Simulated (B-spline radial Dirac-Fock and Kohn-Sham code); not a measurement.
Calculated with a radial B-spline solver, using Dirac-Fock orbitals of the configuration average with a finite nucleus.

**Question.** This computed X-ray form factor belongs to an atom or ion in its tabulated ground configuration. Which?

| sin θ/λ (Å⁻¹) | f₀ |
| --- | --- |
| 0.05 | 68.982 |
| 0.6 | 36.728 |
| 0.7 | 32.737 |
| 0.8 | 29.321 |
| 0.9 | 26.406 |
| 1.4 | 17.710 |
| 2.5 | 10.368 |
| 3.5 | 6.420 |
| 5 | 4.432 |

**Answer.** Lu⁺, with 70 electrons in [Xe] 4f14 6s2. f₀ tends to the number of electrons as s goes to zero, which the first rows give only roughly, and the rate of fall reflects the nuclear charge, 71.

**Question.** This computed X-ray form factor belongs to an atom or ion in its tabulated ground configuration. Which?

| sin θ/λ (Å⁻¹) | f₀ |
| --- | --- |
| 0.05 | 37.972 |
| 0.25 | 37.305 |
| 0.35 | 36.659 |
| 0.5 | 35.352 |
| 0.6 | 34.290 |
| 0.9 | 30.517 |
| 1.4 | 23.919 |
| 2.5 | 14.666 |
| 4 | 8.454 |

**Answer.** Pa⁵³⁺, with 38 electrons in [Kr] 4d2. f₀ tends to the number of electrons as s goes to zero, which the first rows give only roughly, and the rate of fall reflects the nuclear charge, 91.

**Question.** This computed X-ray form factor belongs to an atom or ion in its tabulated ground configuration. Which?

```tsv
sin θ/λ (Å⁻¹)	f₀
0.1	23.959
0.12	23.942
0.17	23.883
0.2	23.838
0.28	23.684
0.65	22.365
2.13	12.571
3	8.373
3.56	6.826
```

**Answer.** Os⁵²⁺, with 24 electrons in [Ar] 3d6. f₀ tends to the number of electrons as s goes to zero, which the first rows give only roughly, and the rate of fall reflects the nuclear charge, 76.

**Question.** This computed X-ray form factor belongs to an atom or ion in its tabulated ground configuration. Which?

```tsv
sin θ/λ (Å⁻¹)	f₀
0.05	5.000
0.1	4.999
0.2	4.995
0.3	4.989
0.35	4.984
0.45	4.974
0.5	4.968
1.8	4.612
3.5	3.767
```

**Answer.** Ir⁷²⁺, with 5 electrons in [He] 2s2 2p1. f₀ tends to the number of electrons as s goes to zero, which the first rows give only roughly, and the rate of fall reflects the nuclear charge, 77.
